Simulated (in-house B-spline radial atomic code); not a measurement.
Settings and results of a run for Rf IV (Rf3+) (an excited or competing configuration). Computed with a B-spline radial code for spherical atoms: Dirac-Hartree-Fock, average of configuration, Fermi nucleus of rms radius 5.95324 fm.

Command:
```bash
python run_scf.py task.json out
```
Settings (nuclear radius in fm, mass in u):
```
Z                104
configuration    [Xe] 4f14 5d9 5f14 6s2 6p6 7s1 8p1
hamiltonian      dirac
method           hf
spin_polarised   False
nucleus          fermi
rms_radius       5.95324
atomic_mass      267.12179
speed_of_light   137.035999084
```

Output (hartree, bohr):
```
 radial grid: 80 intervals, B-splines of order 8, outer radius 60 bohr

 iter        energy (Eh)    residual
    1      -38677.909470    2.95e+00
    2      -38683.273320    2.28e-01
    3      -38683.700530    9.72e-02
    4      -38683.740347    3.89e-02
    5      -38683.745813    8.65e-03
    6      -38683.746308    6.60e-04
    7      -38683.746312    1.11e-04
    8      -38683.746312    5.38e-05
    9      -38683.746312    2.73e-06
   10      -38683.746312    2.13e-07

 total energy                    -38683.74631
 kinetic                           51274.7230
 electron-nucleus                -103354.4544
 electron-electron                 13395.9850

 first-order corrections (not in the total)
   Gaunt                            66.3721
   retardation                      -6.8623
   frequency dependence             -1.8162
   self-energy                      59.2689
   Uehling                         -18.2408
   Wichmann-Kroll                    1.0963
   recoil                            0.0417

 orbital      occ     eigenvalue          <r>       <r^2>       <1/r>       r_max    small
 1s1/2      2.000     -5810.8098    0.0112445 0.000181324     155.764    0.006359  1.71e-01
 2s1/2      2.000     -1149.3967    0.0462376  0.00261104     40.6549     0.03976  4.13e-02
 2p1/2      2.000     -1112.9130    0.0366804    0.001741     40.7547     0.02718  4.17e-02
 2p3/2      4.000      -848.3944    0.0486542  0.00289071      26.299     0.03778  3.31e-02
 3s1/2      2.000      -306.0219     0.121311   0.0170266       14.52      0.1132  1.44e-02
 3p1/2      2.000      -289.1673     0.113082   0.0150845     14.4523      0.1039  1.44e-02
 3p3/2      4.000      -225.7835     0.134376   0.0210492     10.6204      0.1246  1.19e-02
 3d3/2      4.000      -199.9483     0.115195   0.0155892     10.5011     0.09494  1.18e-02
 3d5/2      6.000      -188.2480     0.121223   0.0171365      9.8407      0.1002  1.12e-02
 4s1/2      2.000       -86.5619     0.261137   0.0771594     6.20362       0.251  5.46e-03
 4p1/2      2.000       -78.5932     0.257701    0.075779     6.10021       0.246  5.37e-03
 4p3/2      4.000       -60.9004     0.296629    0.100035     4.82454      0.2839  4.46e-03
 4d3/2      4.000       -48.4668     0.289855   0.0968166     4.64201      0.2706  4.22e-03
 4d5/2      6.000       -45.3886     0.300942    0.104134     4.40839       0.281  4.00e-03
 5s1/2      2.000       -22.4678     0.528796    0.312711     2.80689      0.5077  1.91e-03
 5p1/2      2.000       -19.0067     0.542751    0.330973     2.69593      0.5163  1.80e-03
 5p3/2      4.000       -14.2930     0.622143    0.434486      2.2144      0.5894  1.46e-03
 4f5/2      6.000       -29.0443     0.281794   0.0919211     4.17481      0.2329  3.64e-03
 4f7/2      8.000       -28.1799      0.28701   0.0951991     4.08755      0.2374  3.56e-03
 5d3/2      3.600        -9.2430     0.673527    0.515119     1.99988      0.6193  1.23e-03
 5d5/2      5.400        -8.5330     0.699987    0.556145     1.90589      0.6421  1.15e-03
 5f5/2      6.000        -2.6482     0.885078    0.922829     1.47253      0.7273  7.27e-04
 5f7/2      8.000        -2.5250     0.908247    0.973155     1.43281      0.7422  6.94e-04
 6s1/2      2.000        -4.8591      1.13496     1.43814     1.20251       1.048  5.02e-04
 6p1/2      2.000        -3.6434      1.22682     1.68691     1.10149       1.116  4.33e-04
 6p3/2      4.000        -2.7360      1.45411     2.36682    0.891608       1.311  3.05e-04
 7s1/2      1.000        -1.3413      2.59779     7.46034     0.49101       2.412  1.01e-04
 8p1/2      0.333        -0.5105      5.79818     37.2318    0.220663       5.757  2.62e-05
 8p3/2      0.667        -0.4675       6.3427     44.5401    0.201117       6.363  2.30e-05
```

Run time, properties included: 2.2 s on 1 thread of Arm Neoverse V1, with other jobs on the host.

For the Dirac Hamiltonian the kinetic term is c α·p + (β - 1)c².
